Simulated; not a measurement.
Calculated with an electronic-structure code (gas phase, PBE0-D4/def2-TZVP geometries, no zero-point term in ΔE). CCSD(T)/CBS adds triple-zeta CCSD(T) − MP2 to the extrapolated MP2 energy (def2 sets, frozen cores). This one scheme is used for every species. DFT in def2-TZVPP. B3LYP here is the variant with VWN-RPA as its local correlation; programs differ in this. HSE06 is defined as in plane-wave codes. Each species was taken in one conformer, which may not be the lowest.

Reaction (ligand exchange at a B–C bond): `C=CCB(Cl)Cl` + H–F → `FB(Cl)Cl` + propene

```csv
level,ΔE (kJ/mol),difference from CCSD(T)/CBS
LDA (SPW92),-126.0,-7.8
PBE-D4,-122.7,-4.5
revPBE-D4,-117.7,0.5
BLYP-D4,-130.0,-11.8
r2SCAN-D4,-132.7,-14.5
B97M-V,-138.4,-20.2
PBE0-D4,-122.4,-4.2
B3LYP-D4,-130.7,-12.5
r2SCAN0-D4,-130.3,-12.1
HSE06-D4,-122.6,-4.4
BHLYP-D4,-133.6,-15.4
CAM-B3LYP-D4,-136.1,-17.9
ωB97X-V,-129.8,-11.6
ωB97M-V,-129.6,-11.4
B2PLYP,-135.1,-16.9
PBE-QIDH,-124.2,-6.0
PBE,-130.7,-12.5
revPBE,-133.2,-15.0
BLYP,-145.4,-27.2
r2SCAN,-135.2,-17.0
PBE0,-129.7,-11.5
B3LYP,-143.2,-25.0
r2SCANh,-134.4,-16.2
r2SCAN0,-133.3,-15.1
HSE06,-129.5,-11.3
BHLYP,-144.1,-25.9
LC-ωPBE,-132.3,-14.1
HF/def2-SVP,-157.6,-39.4
MP2/def2-SVP,-140.3,-22.1
CCSD/def2-SVP,-145.2,-27.0
CCSD(T)/def2-SVP,-143.3,-25.1
HF/def2-TZVPP,-151.4,-33.2
MP2/def2-TZVPP,-117.2,1.0
CCSD/def2-TZVPP,-127.4,-9.2
CCSD(T)/def2-TZVPP,-123.6,-5.4
HF/def2-QZVPP,-152.0,-33.8
MP2/def2-QZVPP,-114.3,3.9
HF/CBS(def2),-152.1,-33.9
MP2/CBS(def2),-111.8,6.4
CCSD/CBS(def2),-122.0,-3.8
CCSD(T)/CBS,-118.2,0
```

Largest T1 diagnostic among the species: 0.012.

Leaving LDA and LC-ωPBE aside and taking each functional with its dispersion term where it has one, the values spread over 20.7 kJ/mol, from B97M-V to revPBE-D4. LDA lies +4.7 kJ/mol from PBE without D4. The D4 term adds +12.5 kJ/mol with B3LYP and +7.3 kJ/mol with PBE0; it sums over pairs of atoms, weighted by their polarisabilities, and B3LYP, whose exchange is more repulsive, gets the larger term. In def2-TZVPP, CCSD(T) changes the Hartree–Fock value by +27.8 kJ/mol (the triples alone add +3.8 kJ/mol) and MP2 changes it by +34.2 kJ/mol.

CCSD(T)/CBS has its own doubt, a few kJ/mol and more with outer-core shells, so smaller differences from it don't rank the levels.

Wall-clock times of runs on species here (2 to 11 atoms): CCSD(T)/def2-SVP single point (4 runs), 0.15 to 7 s each; PBE-D4/def2-TZVPP single point (4 runs), 0.2 to 2.9 s each; CAM-B3LYP-D4/def2-TZVPP single point (4 runs), 0.2 to 4.1 s each; wB97X-V/def2-TZVPP single point (4 runs), 0.4 to 8 s each; CCSD(T)/def2-TZVPP single point (4 runs), 0.25 s to 3.9 min each; PBE0-D4/def2-TZVP vibrational analysis (4 runs), 1.2 s to 3.2 min each. They ran on 2 to 4 threads of Arm Neoverse V1 or Arm Neoverse V2 (where recorded). Some hosts were shared, so the times are rough. The program was a development build.
